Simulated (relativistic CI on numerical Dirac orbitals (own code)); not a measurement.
## Forbidden transitions in Lv¹¹⁺

These numbers are calculated, not measured: Dirac-Coulomb-Breit CI, separate exchange-only KLI orbitals for each configuration, QED by a radiative potential, unscaled Slater integrals (own radial code, finite nucleus).

CI space (outside the closed core [Xe] 4f14 5d10 6s2): 5f14 6p6 6d5, 5f14 6p6 6d4 7s, 5f14 6p6 6d4 6f, 5f14 6p6 6d4 7p, 5f14 6p5 6d6, 5f14 6p6 6d3 7s 7p, 5f14 6p6 6d3 6f 7s, 5f14 6p6 6d4 6g, 5f14 6p6 6d4 5g, 5f14 6p6 6d4 7d, 5f14 6p6 6d4 8s, 5f14 6p6 6d3 5g 7p, 5f14 6p6 6d4 8p, 5f14 6p5 6d5 7s, 5f14 6p6 6d4 7f, 5f13 6p6 6d6, 5f14 6p6 6d4 9p, 5f14 6p6 6d3 7s2, 5f14 6p6 6d2 6f 7s2, 5f14 6p6 6d2 7s2 7p, 5f14 6p6 6d2 6g 7s2, 5f14 6p6 6d2 5g 7s2, 5f14 6p6 6d3 7p2, 5f14 6p6 6d2 7s 7p2, 5f14 6p6 6d2 6f 7p2, 5f14 6p6 6d2 7p3, 5f14 6p6 6d2 6g 7p2, 5f14 6p6 6d2 5g 7p2. Double excitations out of closed p, d and f shells are left out; levels of such configurations are missing from the list, as are those of other unlisted configurations, and high levels can miss mixing partners.

```csv
λ vac (Å),Lower,Upper,Type,A (s⁻¹),gf,Branching (%)
680.89,5f14 6p6 6d5 4P_5/2 [1],5f14 6p6 6d4 7s 4P_1/2 [26],E2,1.22e+04,1.70e-06,99.3
1312.6,5f14 6p6 6d5 4D_3/2 [4],5f14 6p6 6d5 4P_1/2 [23],M1,2.15e+03,1.11e-06,57.0
1375.0,5f14 6p6 6d5 6S_5/2 [2],5f14 6p6 6d5 4P_3/2 [16],M1,1.97e+03,2.24e-06,32.6
1397.3,5f14 6p6 6d5 2F_7/2 [9],5f14 6p6 6d5 2G_9/2 [25],M1,9.67e+02,2.83e-06,63.2
1420.1,5f14 6p6 6d5 4G_9/2 [6],5f14 6p6 6d5 2G_7/2 [24],M1,7.89e+02,1.91e-06,32.6
1424.9,5f14 6p6 6d5 4G_7/2 [3],5f14 6p6 6d5 4F_5/2 [21],M1,1.69e+03,3.09e-06,40.7
1448.6,5f14 6p6 6d5 4D_3/2 [4],5f14 6p6 6d5 4F_5/2 [21],M1,6.10e+02,1.15e-06,14.7
1472.6,5f14 6p6 6d5 4G_7/2 [3],5f14 6p6 6d5 2H_9/2 [19],M1,7.70e+02,2.50e-06,17.6
1562.5,5f14 6p6 6d5 2H_11/2 [5],5f14 6p6 6d5 2H_9/2 [19],M1,7.98e+02,2.92e-06,18.3
1583.3,5f14 6p6 6d5 6S_5/2 [2],5f14 6p6 6d5 4D_7/2 [12],M1,7.05e+02,2.12e-06,23.7
1592.8,5f14 6p6 6d5 2D_5/2 [11],5f14 6p6 6d5 4P_5/2 [27],M1,5.53e+03,1.26e-05,61.9
1636.1,5f14 6p6 6d5 2F_7/2 [9],5f14 6p6 6d5 2G_7/2 [24],M1,1.03e+03,3.29e-06,42.3
1668.3,5f14 6p6 6d5 4G_9/2 [6],5f14 6p6 6d5 2G_7/2 [20],M1,7.16e+02,2.39e-06,63.5
1673.9,5f14 6p6 6d5 4G_9/2 [6],5f14 6p6 6d5 2H_9/2 [19],M1,2.42e+03,1.02e-05,55.5
1706.8,5f14 6p6 6d5 4G_7/2 [3],5f14 6p6 6d5 2F_5/2 [17],M1,9.34e+02,2.45e-06,30.2
1771.5,5f14 6p6 6d5 4D_3/2 [4],5f14 6p6 6d5 4P_3/2 [16],M1,2.68e+03,5.05e-06,44.3
1810.0,5f14 6p6 6d5 4P_5/2 [1],5f14 6p6 6d5 4D_3/2 [4],M1,3.09e+03,6.07e-06,100.0
1823.0,5f14 6p6 6d5 2H_11/2 [5],5f14 6p6 6d5 2I_13/2 [18],M1,4.38e+02,3.06e-06,98.5
1848.4,5f14 6p6 6d5 4P_5/2 [1],5f14 6p6 6d5 4G_7/2 [3],M1,1.24e+03,5.07e-06,96.7
1860.9,5f14 6p6 6d5 6S_5/2 [2],5f14 6p6 6d5 2D_5/2 [11],M1,5.30e+03,1.65e-05,91.0
1874.1,5f14 6p6 6d5 4D_7/2 [12],5f14 6p6 6d5 4P_5/2 [27],M1,1.74e+03,5.51e-06,19.5
1897.0,5f14 6p6 6d5 2F_7/2 [9],5f14 6p6 6d5 4F_5/2 [21],M1,1.08e+03,3.51e-06,26.1
1904.2,5f14 6p6 6d5 4D_3/2 [4],5f14 6p6 6d5 4D_1/2 [15],M1,2.26e+03,2.45e-06,62.2
1910.1,5f14 6p6 6d5 4G_7/2 [3],5f14 6p6 6d5 4G_9/2 [14],M1,1.04e+03,5.70e-06,51.9
2062.3,5f14 6p6 6d5 4D_5/2 [7],5f14 6p6 6d5 2F_5/2 [17],M1,1.24e+03,4.73e-06,40.0
2064.1,5f14 6p6 6d5 2H_11/2 [5],5f14 6p6 6d5 4G_9/2 [14],M1,6.73e+02,4.30e-06,33.5
2082.1,5f14 6p6 6d5 4G_7/2 [3],5f14 6p6 6d5 4D_7/2 [12],M1,1.06e+03,5.53e-06,35.7
2120.1,5f14 6p6 6d5 2H_11/2 [5],5f14 6p6 6d5 2I_11/2 [13],M1,1.76e+03,1.42e-05,85.1
2508.6,5f14 6p6 6d5 4G_9/2 [6],5f14 6p6 6d5 4D_7/2 [12],M1,6.65e+02,5.02e-06,22.3
2566.1,5f14 6p6 6d5 4P_5/2 [1],5f14 6p6 6d5 6S_5/2 [2],M1,2.21e+03,1.31e-05,100.0
```

Terms are leading LS components. Brackets give the number of a level in order of energy, since labels repeat. The list gives strong lines, with weight on those to low levels, among the lowest 400 of 9943 levels, so that lines to higher ones, which can be the strongest, are missing. Levels whose partners in the same complex of configurations lie outside the list can be far off, and so can their lines. Rates are taken at the computed energies, electric ones in the length gauge.

At this charge energies of transitions that change n are usually good to better than 1 %, and those within a shell (Δn = 0) to a few per cent. Terms inside the open d or f shell come out 10 to 20 % too wide with unscaled integrals. Levels and lines within the n = 5 or 6 shells can be off by up to 10 % or somewhat more, and those that change n by about 2 %, since core polarisation is missing.

LS names give the leading component of a level, which can be under half, so a name can repeat, a term be missing and a line seem to break the LS rules.

The calculation behind this needed 12 s of wall time on one thread of Arm Neoverse V2. The host was shared with other jobs.
